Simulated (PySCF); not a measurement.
Molecule: `InChI=1S/C3H3F3O2/c1-8-2(7)3(4,5)6/h1H3`.

Numbering as in the mapped SMILES `[CH3:1][O:2][C:3](=[O:4])[C:5]([F:6])([F:7])[F:8]`; H(Xn) means a hydrogen on atom n.

Geometry PBE0-D3(BJ)/def2-SVP throughout; GIAO in PySCF, gas phase, one conformer, non-relativistic; equivalent atoms averaged; functional PBE0.

Task: How do the shifts δ (against TMS, H2O, CFCl3 at the same level) depend on the basis set? (ppm; last column core-seconds on shared hosts with different chips, so compare them loosely)

Result: 
```csv
basis set,functions,C3,C5,C1,O4,O2,F6/F7/F8,H(C1),core-s
STO-3G,43,109.1,91.1,48.6,400.0,96.1,-93.4,2.80,2.9
pcSseg-0,78,179.1,139.1,56.8,494.6,186.0,-91.5,4.31,6
6-31G,78,157.0,120.0,51.1,422.2,165.2,-96.4,3.99,6.3
6-31G*,118,151.4,113.8,50.3,384.5,150.0,-87.2,3.67,9.6
cc-pVDZ,127,157.1,116.8,50.2,412.9,171.0,-83.9,3.59,14
def2-SVP,127,156.6,117.6,49.8,414.6,168.8,-72.8,3.54,12
pcSseg-1,151,164.0,119.4,53.4,439.5,184.6,-87.9,3.81,14
aug-cc-pVDZ,211,159.2,115.6,50.4,397.1,165.8,-81.2,3.85,27
"6-311+G(2d,p)",234,162.7,118.4,52.3,415.7,174.7,-87.2,3.72,23
def2-TZVP,266,164.3,122.0,53.2,425.1,179.6,-84.5,3.68,45
cc-pVTZ,282,163.2,121.2,52.6,425.4,178.6,-84.4,3.70,53
IGLO-III,310,166.9,122.6,54.3,427.1,178.8,-85.6,3.76,49
pcSseg-2,330,168.6,124.0,55.0,430.5,179.6,-86.2,3.74,52
```

Task: Which nucleus moves most, in ppm?

Result: O4 (ester carbonyl oxygen): from 384.5 ppm with 6-31G* to 494.6 ppm with pcSseg-0. The smallest spread is 1.51 ppm, at H(C1). Proton shifts span only some 12 ppm, so a few tenths of a ppm matter as much there as several ppm in carbon.

Task: Taking the largest basis, pcSseg-2 (330 functions), as the yardstick, rank the others by their worst heavy-atom deviation.

Result: IGLO-III 3.4 ppm (310 functions), def2-TZVP 5.4 ppm (266 functions), cc-pVTZ 5.4 ppm (282 functions), pcSseg-1 9.1 ppm (151 functions), 6-31G 14.3 ppm (78 functions), 6-311+G(2d,p) 14.8 ppm (234 functions), def2-SVP 15.8 ppm (127 functions), cc-pVDZ 17.5 ppm (127 functions), aug-cc-pVDZ 33.4 ppm (211 functions), 6-31G* 46.0 ppm (118 functions), pcSseg-0 64.1 ppm (78 functions), STO-3G 83.5 ppm (43 functions).

A small basis that lands close on one nucleus may do so by chance; judge by the trend and by all nuclei.
